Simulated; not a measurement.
Molecule: C$_{3}$H$_{8}$Se$_{2}$, net charge 0, singlet state. 
Coordinates optimised at B3LYP-D3(BJ)/def2-TZVP:
```
C
C 1 1.5232
H 2 1.0894 1 111.77
H 2 1.0907 3 108.20 1 120.99
H 2 1.0938 3 108.45 4 117.35
C 1 1.5232 2 111.62 3 178.54
H 6 1.0894 1 111.77 2 178.54
H 6 1.0907 7 108.20 1 120.99
H 6 1.0938 7 108.45 8 117.35
Se 1 1.9958 2 110.81 3 60.60
H 10 1.4704 1 95.07 2 -63.85
Se 1 1.9958 2 106.05 3 -60.69
H 12 1.4704 1 95.07 2 174.86
```
Charge 0, spin multiplicity 1.

Wanted: vertical triplet-singlet gap (E(triplet) - E(singlet); each state is the SCF solution reached for its spin), in kcal/mol. Cores are frozen in MP2, double hybrids, RPA and coupled cluster. Open shells: UHF or UKS. Spin-orbit coupling is left out. The frozen core is the preceding noble-gas configuration, with the filled d and f shells of earlier blocks. Non-relativistic. 

```json
[
 {"level": "SVWN5/def2-TZVPD", "program": "unnamed code", "vertical triplet-singlet gap (kcal/mol)": "80.4"},
 {"level": "PBE/def2-TZVPD", "program": "unnamed code", "vertical triplet-singlet gap (kcal/mol)": "(withheld)"},
 {"level": "B3LYP/def2-TZVPD", "program": "unnamed code", "vertical triplet-singlet gap (kcal/mol)": "86.6"},
 {"level": "PBE0/def2-TZVPD", "program": "unnamed code", "vertical triplet-singlet gap (kcal/mol)": "(withheld)"},
 {"level": "CAM-B3LYP/def2-TZVPD", "program": "unnamed code", "vertical triplet-singlet gap (kcal/mol)": "94.2"},
 {"level": "CCSD(T)/aug-cc-pVDZ", "program": "unnamed code", "vertical triplet-singlet gap (kcal/mol)": "94.0"}
]
```

### Question
What belongs in the gaps?

### Answer

- PBE/def2-TZVPD, vertical triplet-singlet gap (kcal/mol): 79.2
- PBE0/def2-TZVPD, vertical triplet-singlet gap (kcal/mol): 87.6
